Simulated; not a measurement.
Reaction (ligand exchange at a Ge–F bond): `CC[O][Ge]([F])([F])[O]CC` + ethanol → `CC[O][Ge]([F])([O]CC)[O]CC` + H–F

Calculated with an electronic-structure code (gas phase, PBE0-D4/def2-TZVP geometries, no zero-point term in ΔE). CBS: MP2 limit from def2 TZ/QZ plus the TZ coupled-cluster correction, frozen cores. This one scheme is used for every species. Functionals use def2-TZVPP. For Ge outer-core shells are correlated without core-valence functions, which leaves a few kJ/mol of doubt a bond. Scalar relativity is left out up to krypton. Each species was taken in one conformer, which may not be the lowest.

CCSD(T)/CBS gives +14.4 kJ/mol.

Question: Another level gave +32.1 kJ/mol. Which?
A. CCSD(T)/def2-TZVPP
B. r2SCAN0-D4/def2-TZVPP
C. revPBE/def2-TZVPP
D. PBE/def2-TZVPP

Answer: D. PBE 32.1, r2SCAN0-D4 24.4, CCSD(T)/def2-TZVPP 16.9, revPBE 36.3 kJ/mol.

Largest T1 diagnostic among the species: 0.012.

From BLYP to BHLYP (50 % exact exchange), in def2-TZVPP and without D4, ΔE moves by −4.6 kJ/mol. The D4 term adds −12.4 kJ/mol with B3LYP and −7.7 kJ/mol with PBE0; it sums over pairs of atoms, weighted by their polarisabilities, and B3LYP, whose exchange is more repulsive, gets the larger term.

CCSD(T)/CBS has its own doubt, a few kJ/mol and more with outer-core shells, so smaller differences from it don't rank the levels.

B3LYP here is the variant with VWN-RPA as its local correlation; programs differ in this.

Wall times of runs on species here (2 to 26 atoms): r2SCAN0-D4/def2-TZVPP single point (4 runs), 0.45 to 11 s each on 2 to 11 threads, plus one NVIDIA H100 GPU for 2 of the runs; CCSD(T)/def2-TZVPP single point (4 runs), 0.25 to 72 s each on 2 to 11 threads, plus one NVIDIA H100 GPU for 2 of the runs. The processor was AMD EPYC 7R13 (where recorded). Some hosts and some GPUs were shared, and the program was a development build.
